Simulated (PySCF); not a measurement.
methylenecyclopropane (C$_{4}$H$_{6}$), singlet, geometry from GFN2-xTB. Base run: CAMB3LYP/3-21G in PySCF.

Input for PySCF:
```python
from pyscf import gto, scf, dft

mol = gto.M(
    atom='''
C    -0.00129317   -0.00275161    0.32081465
C     0.00476049   -0.75084329   -0.93743343
C     0.00274446    0.76681235   -0.92442470
C    -0.00656195   -0.01396254    1.62791476
H    -0.89706014   -1.26329903   -1.24208508
H     0.91033734   -1.26096073   -1.23477960
H     0.90695617    1.28435584   -1.21296218
H    -0.90044131    1.28201754   -1.22026766
H    -0.00762667   -0.93636207    2.18656861
H    -0.01006437    0.89871900    2.20229818
''',
    basis='3-21g',
    verbose=4,
)

mf = dft.RKS(mol)
mf.xc = 'camb3lyp'
mf.kernel()
```

Variants of this job, named by their change:

```csv
change,ΔE vs base (mEh),fitting functions,dipole (D)
base,0.000,-,0.34
auxbasis = def2-universal-jkfit,-0.179,408,0.34
"exchange = seminumerical (SGX) (with mf = sgx.sgx_fit(mf, auxbasis='def2-universal-jfit'); with mf.with_df.dfj = True)",?,262,0.34
auxbasis = even-tempered beta=2.0,-5.402,266,0.34
auxbasis = def2-universal-jfit,-0.209,262,0.34
auxbasis = even-tempered beta=3.0,?,?,?
auxbasis = def2-tzvp-ri,-0.216,394,0.34
auxbasis = even-tempered beta=1.6,-4.850,380,0.34
auxbasis = autoaux,?,?,0.34
auxbasis = def2-svp-ri,-5.437,276,0.34
```

Problem. Complete the blanks.

Solution. 
- exchange = seminumerical (SGX) (with mf = sgx.sgx_fit(mf, auxbasis='def2-universal-jfit'); with mf.with_df.dfj = True), ΔE vs base (mEh): -0.377
- auxbasis = even-tempered beta=3.0, ΔE vs base (mEh): -10.169
- auxbasis = even-tempered beta=3.0, fitting functions: 172
- auxbasis = even-tempered beta=3.0, dipole (D): 0.33
- auxbasis = autoaux, ΔE vs base (mEh): -5.131
- auxbasis = autoaux, fitting functions: 334

A fitting set is made for a task (jfit for Coulomb, jkfit for Coulomb and exchange, ri for correlation) and for a family of orbital bases.
